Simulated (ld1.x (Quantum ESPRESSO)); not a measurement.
## Pseudopotential generation for astatine (At): TM, Wu–Cohen, scalar-relativistic.

```
Element                 : astatine
Generator               : ld1.x (Quantum ESPRESSO) 7.5
Type                    : norm-conserving Troullier–Martins (Kleinman–Bylander form)
Functional              : Wu–Cohen
Relativity              : scalar-relativistic
Frozen core             : [Xe] 4f14
Valence charge          : 17
Reference configuration : 5d10 6s2 6p5
Partial waves           : 6p (bound): rc 1.55 bohr; 5d (bound): rc 1.35 bohr; 6s (bound): rc 1.50 bohr
Local potential         : the s channel
Core correction         : a·sin(br)/r model core inside 0.75 bohr
```

All-electron outer shells of the reference configuration (Wu–Cohen, scalar-relativistic, ld1.x):

```
shell  level (eV)  outermost node (bohr)  outermost maximum (bohr)
   5s     -186.52                   0.43                      0.74
   5p     -116.78                   0.46                      0.81
   5d      -39.57                   0.49                      0.97
   6s      -19.43                   0.93                      1.70
   6p       -6.69                   1.07                      2.16
```

Calculated quality:

| Quantity | Value |
| --- | --- |
| Cutoffs needed | 120 Ry and 180 Ry (the cutoffs (Ry, on a coarse ladder) from which the occupation-weighted sum of valence levels, in a spherical-Bessel basis at the reference potential, stays within 10 and 1 mRy of its value at 400 Ry) |
| Ghost test | ghost state, extra bound levels that the all-electron valence spectrum of the same l lacks: p at -294.7 eV; a true bound ghost makes a file unfit for plane-wave use (spherical-Bessel basis up to 400 Ry, 20 bohr box) |
| Largest excitation error | -87 meV (all-electron minus pseudo) for 5d9 6s2 6p6, out of 7 test configurations |

Generation and tests took about 1.9 s on one core of a shared server CPU.
